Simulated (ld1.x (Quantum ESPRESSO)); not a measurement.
potassium (K): PAW pseudisation with PBEsol, scalar-relativistic reference atom.

- Element: potassium (K)
- Generator: ld1.x (Quantum ESPRESSO) 7.5
- Type: PAW
- Functional: PBEsol
- Relativity: scalar-relativistic
- Frozen core: [Ne] 3s2
- Valence charge: 7
- Reference configuration: 3p6 3d1 4s0 4p0
- Partial waves: 4s (bound, empty): rcut 3.25, rcutus 4.05 bohr; 4s channel at 0.7 Ry: rcut 3.25, rcutus 4.05 bohr; 3p (bound): rcut 2.00, rcutus 2.20 bohr; 4p (bound, empty): rcut 2.00, rcutus 2.20 bohr; 3d (bound): rcut 3.50, rcutus 4.55 bohr; 3d channel at 0.85 Ry: rcut 3.50, rcutus 4.55 bohr
- Local potential: all-electron potential smoothed inside 2.00 bohr (lloc = -1)
- Core correction: Bessel-smoothed model core, default radius (core density twice the valence density)
- Augmentation charge: BG, radius 1.85 bohr

Results:

| Property | Result |
| --- | --- |
| Cutoffs needed | 15 Ry and 25 Ry (the cutoffs (Ry, on a coarse ladder) from which the occupation-weighted sum of valence levels, in a spherical-Bessel basis at the reference potential, stays within 10 and 1 mRy of its value at 400 Ry) |
| Ghost test | ghost state, extra bound levels that the all-electron valence spectrum of the same l lacks: s at -25.6 eV; a true bound ghost makes a file unfit for plane-wave use (spherical-Bessel basis up to 400 Ry, 20 bohr box) |
| Configuration tests | test run stopped at test 6 of 6 (negative rho), 3 before it not solved; not counted: 3p6 3d0 4s1 4p0 (solver errors, printed error -1.9 eV); 3p6 3d0 4s0.5 4p0 (solver errors, printed error -492 meV); 3p6 3d0.5 4s0.5 4p0 (solver errors, printed error -1.3 eV) |
| Lowest eigenvalue of the overlap operator | 0.00 (s channel) |

Generation and tests took about 3.2 s on one core of a shared server CPU.
